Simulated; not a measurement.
All-electron atom: Br2+ in [Ar] 3d10 4s2 4p3 (the NIST ground configuration).

All-electron calculation, Dirac Kohn-Sham, BLYP, spin-unpolarised, spherical densities, point nucleus; open shells fill j = l - 1/2 first. Program: a radial shooting solver on a logarithmic mesh with Libxc functionals.

Energy parts (eV):
| part | energy |
|---|---|
| total | -70906.493 |
| kinetic | 72716.476 |
| electron-nucleus | -170480.819 |
| Hartree | 29359.880 |
| exchange-correlation | -2502.029 |

Orbitals (lengths in bohr, moments of r in powers of bohr):
orbital  occ.  eigenvalue (eV)      <r>
1s1/2       2        -13340.91  0.04274
2s1/2       2        -1756.643   0.1893
2p1/2       2        -1584.587   0.1627
2p3/2       4        -1537.043   0.1666
3s1/2       2        -261.5399   0.5513
3p1/2       2        -201.7335   0.5569
3p3/2       4        -194.8831   0.5674
3d3/2       4         -91.0922   0.5868
3d5/2       6         -90.0029   0.5909
4s1/2       2         -41.6282    1.589
4p1/2       2         -28.4531    1.838
4p3/2       1         -27.8005    1.870
5s1/2       0         -12.2068    3.933
4d3/2       0         -11.5113    2.970
4d5/2       0         -11.4683    2.982

The highest occupied level is 4p3/2 at -27.800 eV. The density falls to 0.001 e/bohr^3 at r = 3.55 bohr. Summed over all electrons, <r^2> = 25.04 bohr^2, which gives a Langevin (diamagnetic) susceptibility term of -19.8 x 10^-6 cm^3/mol.

The calculation behind this took 0.12 s of wall time on one thread (processor not recorded).
